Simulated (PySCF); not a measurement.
## Dipole moment and polarisability of (Me2Al-mu-NH2)2

(Me2Al-mu-NH2)2, C4H16Al2N2.
Geometry (PBE0-D3(BJ)/def2-SVP, Å), atoms numbered from 1 in this order:
```xyz
24
C4H16Al2N2 angstrom
Al     1.3342   -0.3385   -0.3378
C      2.7408    0.9529    0.1348
C      1.6657   -2.0565   -1.2382
N      0.1407   -0.6129    1.2107
Al    -1.3495    0.3352    0.3320
C     -2.7720   -0.9428   -0.1294
C     -1.6570    2.0583    1.2307
N     -0.1603    0.5989   -1.2211
H      3.4764    0.5219    0.8358
H      3.3119    1.2852   -0.7494
H      2.3345    1.8608    0.6141
H      2.1723   -1.9241   -2.2097
H      2.3122   -2.7194   -0.6368
H      0.7330   -2.6137   -1.4366
H     -0.0484   -1.5910    1.4308
H      0.4694   -0.1819    2.0751
H     -2.3790   -1.8487   -0.6237
H     -3.5180   -0.5024   -0.8134
H     -3.3276   -1.2806    0.7625
H     -2.3157    2.7195    0.6416
H     -2.1420    1.9305    2.2140
H     -0.7192    2.6145    1.4064
H      0.0263    1.5753   -1.4504
H     -0.4865    0.1590   -2.0820
```

Level: B3LYP/def2-SVPD (PySCF), static field, nuclei fixed, core orbitals frozen in the response. The polarisability tensor in these axes (au):

```
x   125.72   0.24  -2.91
y     0.24 118.71   8.71
z    -2.91   8.71 105.95
```

Question: Diagonalise the tensor; give its mean and Δα, where Δα² is half the sum of the squared differences of the eigenvalues.

Answer: Principal values 101.23, 122.76 and 126.39 au; mean 116.79 au = 17.31 Å³ = 19.26 × 10⁻⁴⁰ C²·m²/J; Δα = 23.55 au (20 % of the mean).

Question: What is the dipole moment?

Answer: 0.03 D at this geometry.

Question: Find the Langevin capture rate constant for O2+ (31.990 u) meeting this molecule (146.094 u), k = 2.342 × 10⁻⁹ cm³/s × √(α in Å³ / reduced mass in u).

Answer: The reduced mass is 26.24 u, so k = 1.90 × 10⁻⁹ cm³/s.

Question: Rayleigh depolarisation ratio (linearly polarised light, static tensor)?

Answer: ρ = 3Δα²/(45ᾱ² + 4Δα²) = 1663.8/(613828 + 2218.4) = 0.0027.

Question: Sum over states: ᾱ = Σ f/ω², ω in Eh. What share falls to these 15 lowest TDDFT singlets (eV, f)? 5.88, 0.0775; 5.90, 0.0000; 6.07, 0.0874; 6.67, 0.0000; 6.70, 0.0000; 6.77, 0.0000; 6.79, 0.0000; 6.79, 0.0552; 6.95, 0.0000; 7.13, 0.0000; 7.19, 0.0093; 7.34, 0.0000; 7.38, 0.0000; 7.54, 0.0000; 7.61, 0.0854.

Answer: They add up to 5.53 au, 4.7 % of the 116.79 au; the largest single term is 1.76 au, from the state at 6.07 eV. Terms in order: 1.66, 0.00, 1.76, 0.00, 0.00, 0.00, 0.00, 0.89, 0.00, 0.00, 0.13, 0.00, 0.00, 0.00, 1.09 au. Higher excitations give the rest. The strengths listed sum to 0.315.

Question: Refractivity n − 1 of an ideal gas of it at 400 K and 1 atm, from the electronic α?

Answer: N = p/kT = 1.8347 × 10¹⁹ cm⁻³, so n − 1 = 2π × N × 17.31 × 10⁻²⁴ cm³ = 1995 × 10⁻⁶ at long wavelengths, for an ideal gas.

Isolated species at its PBE0-D3(BJ)/def2-SVP geometry (one conformer only).

Run time: the TDDFT B3LYP/def2-SVPD run behind this (24 atoms in its input) took 47 s (wall time) on 2 threads of AMD EPYC 9R45, with a peak memory of 1.9 GiB. The host was shared with other jobs, which can slow a run.
